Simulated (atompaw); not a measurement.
**ytterbium PAW (atompaw): all-electron and pseudo phase curves**

* Element: Yb
* Generator: atompaw 4.2.0.5
* Type: PAW
* Functional: PBE
* Relativity: scalar-relativistic
* Frozen core: [Kr] 4d10
* Valence charge: 24
* Reference configuration: 4f13 5s2 5p6 5d1 6s2 6p0
* Partial waves: 5s (bound); 6s (bound); 5p (bound); 6p (bound, empty); 5d (bound); 5d channel at 3.4 Ry; 4f (bound); 4f channel at -0.25 Ry
* Local potential: troulliermartins scheme with l = 4 at 0 Ry, radius 2.75 bohr
* Core correction: smooth core density matched at 2.65 bohr
* Augmentation charge: sinc compensation charge, radius 2.80 bohr; PAW radius 3.00 bohr; waves and projectors: bloechl

The phase is arctan(r·u′/u) with u = r·R(r), unwrapped; energies in Ry, scanned from -6 to 5 Ry. A pole is an energy at which the radial function vanishes at the test radius. The pseudo phase is shifted by a multiple of π to meet the all-electron one at the reference energy, and phase errors are pseudo minus all-electron; the curves can meet again beyond the range given. Levels narrower than the energy grid can be missing from the lists of poles.

Q: For each channel, where are the poles, and over which energies does the pseudopotential scatter like the atom?

A:

| channel | radius (bohr) | reference energy (Ry) | poles, all-electron | poles, pseudo | unbroken range about the reference energy with phases within 0.05 rad | phase error 1 Ry above the reference energy (rad) |
| --- | --- | --- | --- | --- | --- | --- |
| s | 3.00 | -0.34 | -4.34, 1.64 | -4.34, 1.57 | below 2.9 | -0.004 |
| p | 3.00 | -0.10 | -2.21, 2.95 | -2.21, 2.91 | the whole range | -0.002 |
| d | 3.00 | -0.14 | 0.45 | 0.45 | the whole range | +0.000 |
| f | 3.00 | -0.71 | -0.70, 3.22 | -0.70, 3.89 | below 1.2 | +0.001 |

Phases in the s channel:

```csv
E (Ry),all-electron,pseudo
-6.00,1.423,1.422
-5.52,1.414,1.414
-5.04,1.403,1.403
-4.56,1.375,1.375
-4.08,-1.738,-1.738
-3.60,-1.763,-1.763
-3.12,-1.784,-1.785
-2.64,-1.812,-1.812
-2.16,-1.850,-1.850
-1.68,-1.910,-1.910
-1.20,-2.021,-2.022
-0.72,-2.301,-2.302
-0.24,-3.287,-3.287
0.24,-4.254,-4.257
0.72,-4.531,-4.536
1.20,-4.647,-4.654
1.68,-4.717,-4.728
2.16,-4.770,-4.788
2.64,-4.819,-4.853
3.12,-4.876,-4.951
3.60,-4.958,-5.181
4.08,-5.112,-6.310
4.56,-5.557,-7.441
```

Timing: the atompaw run behind this needed 15 s of wall time on one thread (processor not recorded).
